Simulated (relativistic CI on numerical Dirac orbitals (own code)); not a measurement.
Calculated at this level of theory: Dirac-Coulomb-Breit CI, orbitals from a KLI potential per configuration, a model potential for QED, unscaled Slater integrals (own radial code, finite nucleus).

The strongest absorption lines from the ground level of an ion, among the configurations computed and to levels below about 7030 eV (vacuum wavelength in nm, gf): 0.23792 (0.00026), 0.30210 (0.00014), 0.54239 (1.6), 0.56431 (0.11).

(1) Which ion is it?
A. Ts¹⁰³⁺
B. Lr⁸⁹⁺
C. Ds⁹⁶⁺
D. Lr⁹¹⁺

Results:

(1) B. Lr⁸⁹⁺ has 14 electrons and the ground level 3s2 3p2 3P_0; the strongest line goes to 3s2 3p 3d 3D°_1. The pattern of lines fixes the number of electrons, and along that sequence the line energies rise steadily with the charge (about as its square where n changes within one kind of shell, about linearly where n is kept but much faster in heavy ions where fine structure, which grows about as Z⁴, sets the gap, and irregularly where shells cross), which fixes Z. Configurations outside the model, such as inner-shell arrays, can give stronger lines. At this charge energies of transitions that change n are usually good to better than 1 %, and those within a shell (Δn = 0) to a few per cent.

LS names give the leading component of a level, which can be under half, so a name can repeat, a term be missing and a line seem to break the LS rules.

Time and hardware: the calculation behind this took 1.2 s of wall time on one thread (processor not recorded).
